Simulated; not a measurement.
Po+, 83 electrons, occupied as [Hg] 6p3. Method: scalar-relativistic Kohn-Sham, PBEsol, spin-polarised, spherical densities, finite nucleus; open shells are filled with parallel spins first (spin-orbit coupling, left out, can overturn this in heavy ions); Fermi nuclear charge, rms radius 5.5628 fm; computed with a radial shooting solver on a logarithmic mesh with Libxc functionals.

Unscreened Slater integrals over Kohn-Sham orbitals (cm^-1). They are taken over the spin-up orbitals. Empty in this configuration: 7s.

integral    value
F0(6p,6p)   76199
F2(6p,6p)   41507
F0(6p,6s)   84479
G1(6p,6s)   51934
F0(6p,5d)   93968
F2(6p,5d)   29187
G1(6p,5d)   10692
G3(6p,5d)  9215.2
F0(6p,5p)   96344
F2(6p,5p)   22463
G0(6p,5p)  3725.3
G2(6p,5p)  5042.3
F0(6p,7s)   46517
G1(6p,7s)  5726.3
F0(6s,6s)   97619
F0(6s,5d)  115740
G2(6s,5d)   23101
F0(6s,5p)  120210
G1(6s,5p)  9246.9
F0(6s,7s)   48037
G0(6s,7s)  2354.0
F0(5d,5d)  168160
F2(5d,5d)   88149
F4(5d,5d)   59086
F0(5d,5p)  186670
F2(5d,5p)   95035
G1(5d,5p)  116470
G3(5d,5p)   72694
F0(5d,7s)   50278
G2(5d,7s)  2250.2
F0(5p,5p)  214140
F2(5p,5p)  115550
F0(5p,7s)   50905
G1(5p,7s)  1183.8
F0(7s,7s)   38274

Derived for the open shells (J is the average intra-shell exchange parameter used in DFT+U). 6p: J = F2/5 = 8301 cm^-1.

The calculation behind this took 0.35 s of wall time on one thread (processor not recorded).
